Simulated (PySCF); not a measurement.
C₅H₅In (SMILES [In+].c1cc[cH-]c1), singlet, geometry from GFN2-xTB (such geometries of metal compounds can be far from the true shape) (all electrons, no relativity); B3LYP/STO-3G in PySCF.

The PySCF input:
```python
from pyscf import gto, scf, dft

mol = gto.Mole()
mol.atom = '''
    In    0.678884    0.066529   -0.696121
    C    -0.461432   -1.123396    1.331011
    C    -1.468465   -0.979072    0.362706
    C    -1.744480    0.391061    0.224470
    C    -0.908033    1.093527    1.107340
    C    -0.115066    0.157541    1.791219
    H    -0.107972   -2.058657    1.740288
    H    -2.020906   -1.784503   -0.099078
    H    -2.545217    0.818166   -0.361668
    H    -0.956325    2.152550    1.315408
    H     0.549975    0.374576    2.614488
'''
mol.basis = 'sto-3g'
mol.charge = 0
mol.spin = 0
mol.verbose = 4
mol.build()

mf = dft.RKS(mol)
mf.xc = 'b3lyp'
mf.kernel()
```

It wrote (shortened):

```
PySCF version 2.14.0

[INPUT] verbose = 4
[INPUT] num. atoms = 11
[INPUT] num. electrons = 84
[INPUT] charge = 0
[INPUT] spin (= nelec alpha-beta = 2S) = 0
[INPUT] symmetry False subgroup None
[INPUT] Mole.unit = angstrom
[INPUT] Symbol           X                Y                Z      unit          X                Y                Z       unit  Magmom
[INPUT]  1 In     0.678884000000   0.066529000000  -0.696121000000 AA    1.282904830349   0.125721589341  -1.315478039558 Bohr   0.0
[INPUT]  2 C     -0.461432000000  -1.123396000000   1.331011000000 AA   -0.871980105110  -2.122910769432   2.515246258783 Bohr   0.0
[INPUT]  3 C     -1.468465000000  -0.979072000000   0.362706000000 AA   -2.774996673509  -1.850177936230   0.685415003736 Bohr   0.0
[INPUT]  4 C     -1.744480000000   0.391061000000   0.224470000000 AA   -3.296589429781   0.738998187999   0.424186823181 Bohr   0.0
[INPUT]  5 C     -0.908033000000   1.093527000000   1.107340000000 AA   -1.715933682067   2.066466539817   2.092569326776 Bohr   0.0
[INPUT]  6 C     -0.115066000000   0.157541000000   1.791219000000 AA   -0.217443226249   0.297709343390   3.384913339117 Bohr   0.0
[INPUT]  7 H     -0.107972000000  -2.058657000000   1.740288000000 AA   -0.204037509122  -3.890297914419   3.288667697867 Bohr   0.0
[INPUT]  8 H     -2.020906000000  -1.784503000000  -0.099078000000 AA   -3.818958863490  -3.372221938465  -0.187230284970 Bohr   0.0
[INPUT]  9 H     -2.545217000000   0.818166000000  -0.361668000000 AA   -4.809763057587   1.546109664431  -0.683453468019 Bohr   0.0
[INPUT] 10 H     -0.956325000000   2.152550000000   1.315408000000 AA   -1.807192336075   4.067729969433   2.485760862062 Bohr   0.0
[INPUT] 11 H      0.549975000000   0.374576000000   2.614488000000 AA    1.039302125358   0.707846052835   4.940666275962 Bohr   0.0

nuclear repulsion = 486.653896202293
number of shells = 31
number of NR pGTOs = 171
number of NR cGTOs = 57
basis = sto-3g
ecp = {}

******** <class 'pyscf.dft.rks.RKS'> ********
method = RKS
initial guess = minao
damping factor = 0
level_shift factor = 0
DIIS = <class 'pyscf.scf.diis.CDIIS'>
diis_start_cycle = 1
diis_space = 8
diis_damp = 0
SCF conv_tol = 1e-09
SCF conv_tol_grad = None
SCF max_cycles = 50
direct_scf = True
direct_scf_tol = 1e-13
XC library pyscf.dft.libxc version 7.1.2
    S. Lehtola, C. Steigemann, M. J. T. Oliveira, and M. A. L. Marques,  SoftwareX 7, 1–5 (2018)
XC functionals = b3lyp
    P. J. Stephens, F. J. Devlin, C. F. Chabalowski, and M. J. Frisch,  J. Phys. Chem. 98, 11623 (1994)
radial grids:
    Treutler-Ahlrichs [JCP 102, 346 (1995); DOI:10.1063/1.469408] (M4) radial grids

becke partition: Becke, JCP 88, 2547 (1988); DOI:10.1063/1.454033
pruning grids: <function nwchem_prune>
grids dens level: 3
symmetrized grids: False
atomic radii adjust function: <function treutler_atomic_radii_adjust>
small_rho_cutoff = 0
Set gradient conv threshold to 3.16228e-05
Initial guess from minao.
tot grids = 141504
init E= -5862.17830730349
  HOMO = -0.466963483220261  LUMO = -0.301937665373824  gap/eV = 4.49058
cycle= 1 E= -5875.78664897695  delta_E= -13.6  |g|= 0.587  |ddm|= 4.66
  HOMO = 0.0815399313736563  LUMO = 0.107359114496452  gap/eV = 0.70258
cycle= 2 E= -5875.54924803294  delta_E= 0.237  |g|= 1.06  |ddm|= 2.78
  HOMO = -0.0745960712788396  LUMO = 0.155987354027714  gap/eV = 6.27449
cycle= 3 E= -5875.98281521457  delta_E= -0.434  |g|= 0.0767  |ddm|= 1.94
  HOMO = -0.117368975732297  LUMO = 0.118171202485327  gap/eV = 6.40937
cycle= 4 E= -5875.98725348024  delta_E= -0.00444  |g|= 0.012  |ddm|= 0.245
  HOMO = -0.114292006731497  LUMO = 0.120513575720696  gap/eV = 6.38939
cycle= 5 E= -5875.98733728384  delta_E= -8.38e-05  |g|= 0.00442  |ddm|= 0.0344
  HOMO = -0.113998599733482  LUMO = 0.120925777380368  gap/eV = 6.39262
cycle= 6 E= -5875.98734529986  delta_E= -8.02e-06  |g|= 0.000314  |ddm|= 0.00805
  HOMO = -0.114045018379999  LUMO = 0.12087274172526  gap/eV = 6.39244
cycle= 7 E= -5875.98734534778  delta_E= -4.79e-08  |g|= 7.17e-05  |ddm|= 0.00083
  HOMO = -0.114064733544734  LUMO = 0.120861170857013  gap/eV = 6.39266
cycle= 8 E= -5875.98734535102  delta_E= -3.24e-09  |g|= 2.08e-05  |ddm|= 0.000224
  HOMO = -0.114064497664545  LUMO = 0.12086074909518  gap/eV = 6.39264
cycle= 9 E= -5875.98734535111  delta_E= -8.19e-11  |g|= 9.58e-06  |ddm|= 4.49e-05
  HOMO = -0.114063830514976  LUMO = 0.120860787107102  gap/eV = 6.39262
Extra cycle  E= -5875.98734535113  delta_E= -2.46e-11  |g|= 1.53e-05  |ddm|= 3.76e-05
converged SCF energy = -5875.98734535113
```
